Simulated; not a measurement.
`O=C(O)[Se][GaH2]` + CH₃OH → `COC(=O)O` + `[GaH2][SeH]`  (substitution at a C–Se bond)

Gas-phase electronic energies from the program, PBE0-D4/def2-TZVP geometries. CCSD(T)/CBS adds triple-zeta CCSD(T) − MP2 to the extrapolated MP2 energy (def2 sets, frozen cores). This one scheme is used for every species. DFT in def2-TZVPP. B3LYP here is the variant with VWN-RPA as its local correlation; programs differ in this. HSE06 is defined as in plane-wave codes. For Ga, Se outer-core shells are correlated without core-valence functions, which leaves a few kJ/mol of doubt a bond. Scalar relativity is left out up to krypton. One conformer a species, not always the lowest. Close contacts that the SMILES don't draw, and that count in the energies: Ga···O 2.18 Å in `O=C(O)[Se][GaH2]`.

| level | ΔE (kJ/mol) | difference from CCSD(T)/CBS |
| --- | --- | --- |
| LDA (SPW92) | -45.4 | -7.1 |
| PBE-D4 | -36.3 | 2.0 |
| revPBE-D4 | -32.8 | 5.5 |
| BLYP-D4 | -33.8 | 4.5 |
| r2SCAN-D4 | -44.1 | -5.8 |
| B97M-V | -49.7 | -11.4 |
| PBE0-D4 | -46.3 | -8.0 |
| r2SCANh-D4 | -46.9 | -8.6 |
| r2SCAN0-D4 | -51.1 | -12.8 |
| BHLYP-D4 | -53.5 | -15.2 |
| ωB97X-V | -50.8 | -12.5 |
| ωB97M-V | -45.9 | -7.6 |
| B2PLYP | -44.8 | -6.5 |
| PBE-QIDH | -47.5 | -9.2 |
| PBE | -40.9 | -2.6 |
| revPBE | -41.3 | -3.0 |
| r2SCAN | -44.9 | -6.6 |
| PBE0 | -50.3 | -12.0 |
| B3LYP | -51.0 | -12.7 |
| r2SCANh | -48.0 | -9.7 |
| r2SCAN0 | -52.3 | -14.0 |
| HSE06 | -50.0 | -11.7 |
| BHLYP | -61.5 | -23.2 |
| CAM-B3LYP | -56.3 | -18.0 |
| LC-ωPBE | -54.2 | -15.9 |
| RPA@PBE/def2-TZVPP | -40.1 | -1.8 |
| HF/def2-SVP | -94.0 | -55.7 |
| MP2/def2-SVP | -58.2 | -19.9 |
| CCSD(T)/def2-SVP | -64.1 | -25.8 |
| HF/def2-TZVPP | -81.4 | -43.1 |
| MP2/def2-TZVPP | -33.3 | 5.0 |
| SCS-MP2/def2-TZVPP | -38.4 | -0.1 |
| CCSD/def2-TZVPP | -48.0 | -9.7 |
| CCSD(T)/def2-TZVPP | -41.5 | -3.2 |
| HF/def2-QZVPP | -81.0 | -42.7 |
| MP2/def2-QZVPP | -31.4 | 6.9 |
| SCS-MP2/def2-QZVPP | -36.6 | 1.7 |
| HF/CBS(def2) | -80.9 | -42.6 |
| MP2/CBS(def2) | -30.2 | 8.1 |
| CCSD/CBS(def2) | -44.8 | -6.5 |
| CCSD(T)/CBS | -38.3 | 0 |

Largest T1 diagnostic among the species: 0.015.

The D4 term adds +8.0 kJ/mol with B3LYP and +4.0 kJ/mol with PBE0; it sums over pairs of atoms, weighted by their polarisabilities, and B3LYP, whose exchange is more repulsive, gets the larger term. Leaving LDA and LC-ωPBE aside and taking each functional with its dispersion term where it has one, the values spread over 20.7 kJ/mol, from BHLYP-D4 to revPBE-D4. LDA lies −4.5 kJ/mol from PBE without D4. From BLYP to BHLYP (50 % exact exchange), in def2-TZVPP and without D4, ΔE moves by −18.0 kJ/mol.

CCSD(T)/CBS has its own doubt, a few kJ/mol and more with outer-core shells, so smaller differences from it don't rank the levels.

Wall-clock times of runs on species here (5 to 9 atoms): revPBE-D4/def2-TZVPP single point (4 runs), 0.9 to 2.4 s each on 2 to 4 threads; PBE0-D4/def2-TZVPP single point (4 runs), 1.2 to 4.4 s each on 2 to 4 threads; r2SCANh-D4/def2-TZVPP single point (4 runs), 1.9 to 7.5 s each on 2 to 4 threads; wB97X-V/def2-TZVPP single point (4 runs), 2.8 to 11 s each on 2 to 4 threads; MP2/def2-QZVPP single point (3 runs), 8 to 29 s each on 2 to 4 threads; CCSD(T)/def2-QZVPP single point, 87 s on 2 threads. They ran on AMD EPYC 9R14 or Arm Neoverse V2 (where recorded). Some hosts were shared, so the times are rough. The program was a development build.
